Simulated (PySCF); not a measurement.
**ReO3(CN) at several levels of theory**

Computed with PySCF 2.14.0 (density fitting, no spin-orbit coupling) at the geometry relaxed with PBE0:

```xyz
6
ReO3(CN) (singlet)
Re    0.0979   -0.0979    0.0979
O     1.0552    0.9146    1.0552
O    -0.9146   -1.0552    1.0552
O     1.0552   -1.0552   -0.9146
C    -1.0854    1.0854   -1.0854
N    -1.7564    1.7564   -1.7564
```

```
 level                                                           basis    state  HOMO (eV)  gap (eV)  charge on Re1 (e)  dipole about the centre of mass (D)  largest force component (eV/Å)
  PBE0      Re def2-SVP with ECP60, O def2-SVP, C def2-SVP, N def2-SVP  singlet     -10.73      6.39               1.30                                 0.72                            0.01
  TPSS                                                        the same  singlet      -9.08      4.19               1.25                                 0.75                            0.93
r2SCAN                                                        the same  singlet      -9.45      4.40               1.30                                 0.75                            0.58
   PBE                                                        the same  singlet      -8.95      4.03               1.12                                 0.75                            1.01
  PBE0  Re def2-TZVP with ECP60, O def2-TZVP, C def2-TZVP, N def2-TZVP  singlet     -10.68      6.33               1.46                                 0.92                            0.54
  PBE0         Re x2c-SVPall, O x2c-SVPall, C x2c-SVPall, N x2c-SVPall  singlet     -10.83      6.21               1.14                                 0.76                            0.46
```

Charges are Mulliken's, which hang on the basis. The relaxation used the grid (50, 194), these runs (75, 302) or, all-electron (x2c bases, spin-free X2C Hamiltonian), (99, 590).

(1) What does CAM-B3LYP with Re def2-SVP with ECP60, O def2-SVP, C def2-SVP, N def2-SVP give here?

Results:

(1) state singlet, HOMO (eV) -12.12, gap (eV) 8.90, charge on Re1 (e) 1.26, dipole about the centre of mass (D) 0.77, largest force component (eV/Å) 0.47. Time: 33 s on 2 threads of AMD EPYC (Zen 3), with other jobs on the host, from an already converged density.
